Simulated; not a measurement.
The numbers below are computed, except where a source is named.
Spin polarisation of the 7s1 shell in Lr2+. Start: [Rn] 5f14 7s(up 0.5, down 0.5); electrons of 7s are moved from spin down to spin up, other shells keep equal spins. Code: a radial shooting solver on a logarithmic mesh with Libxc functionals. Model: scalar-relativistic Kohn-Sham, PBE, spin-polarised, spherical densities, point nucleus.

| moment (Bohr magnetons) | E - E(0) (eV) | e(7s up) (eV) | e(7s down) (eV) | 5f down minus up (eV) | 6p down minus up (eV) | 6s down minus up (eV) |
|---|---|---|---|---|---|---|
| 0 | 0.000 | -18.278 | -18.278 | 0.000 | 0.000 | 0.000 |
| 0.25 | -0.013 | -18.378 | -18.177 | 0.016 | 0.054 | 0.018 |
| 0.5 | -0.050 | -18.478 | -18.077 | 0.032 | 0.108 | 0.035 |
| 0.75 | -0.113 | -18.576 | -17.961 | 0.049 | 0.161 | 0.053 |
| 1 | -0.208 | -18.670 | -17.714 | 0.065 | 0.214 | 0.070 |

At moment 1 the spin-polarisation energy is -0.208 eV and the 7s exchange splitting 0.957 eV, that is 0.957 eV per Bohr magneton; E = -I m^2/4 would give I = 0.832 eV.

Cost: 5 timed runs behind this needed 0.38 to 0.39 s of wall time each (median 0.39 s), on one thread (processor not recorded).
